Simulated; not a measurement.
Born–Oppenheimer molecular dynamics of C3H10OSSi (16 atoms, charge 0, multiplicity 1). It goes on from the last frame of an earlier run, with new velocities.

Level of theory: RKS B3LYP-D4/STO-3G.

```
ensemble        : NVT, Nosé–Hoover chain
time step       : 4 fs
steps asked     : 40
set temperature : 300 K
thermostat      : time constant 300 fs, chain length 3
seed            : 441947
```

First frame:

```xyz
16
Properties=species:S:1:pos:R:3
C 0.322 -1.033 2.063
S 1.513 -0.174 1.012
C 0.397 0.498 -0.358
C 0.457 -0.522 -1.599
O 1.025 1.737 -0.860
Si -1.519 0.687 0.047
H 0.928 -1.548 2.848
H -0.305 -1.753 1.561
H -0.242 -0.290 2.644
H -0.134 -0.076 -2.428
H -0.037 -1.498 -1.378
H 1.526 -0.722 -1.810
H 0.828 2.411 -0.066
H -2.093 1.550 -0.972
H -1.741 1.329 1.339
H -2.120 -0.644 -0.017
```

Problem. What does the run give?

Solution. All steps were run.

- steps done: 40
- time covered: 160 fs
- mean temperature over the second half: 151 K
- spread of the potential energy over the second half: 30.7 meV per atom
- mean potential energy of the second half above the start: 3400.2 meV per atom

The conserved energy changed by up to 4.9e+07 meV per atom, so the integration failed: the time step of 4 fs is too long for the fastest motions that this run met, and the later frames carry no physical meaning.

Problem. What happens to the structure?

Solution. Parted: C1–H7 1.12 → 5.12 Å, C1–H8 1.08 → 47.76 Å, C1–H9 1.10 → 30.83 Å, C3–O5 1.48 → 22.10 Å, C4–H10 1.11 → 8.25 Å, C4–H11 1.12 → 48.73 Å. Joined: C1–C4 3.70 → 1.46 Å. It ends as C3H3SSi + H + H + H + H + H + H + H + O. Pairs count as bonded within 1.25 times the sum of covalent radii (0.12 Å more for H–H). Another seed would give other details.

Problem. How do temperature and energy run in time?

Solution. 
```
time (fs)   T (K)  potential energy less start (eV)  conserved less start (meV/atom)
        0     300                             0.000                             0.00
       12   49749                            36.713                          7954.09
       24  991446                            57.735                      48962503.76
       36    5193                            57.447                      48962868.94
       48  134515                            59.081                      48994052.08
       60    7068                            59.277                      48994035.21
       72    1130                            57.279                      48994040.55
       84     511                            55.430                      48994043.83
       96     250                            54.620                      48994036.52
      108      85                            54.412                      48994032.90
      120     113                            54.137                      48994035.43
      132      42                            54.098                      48994037.55
      144      21                            54.055                      48994036.41
      156      17                            53.995                      48994035.18
```

The run took 7.2 min on 1 thread of Arm Neoverse V1, with other jobs on the host, peak memory 0.14 GiB.
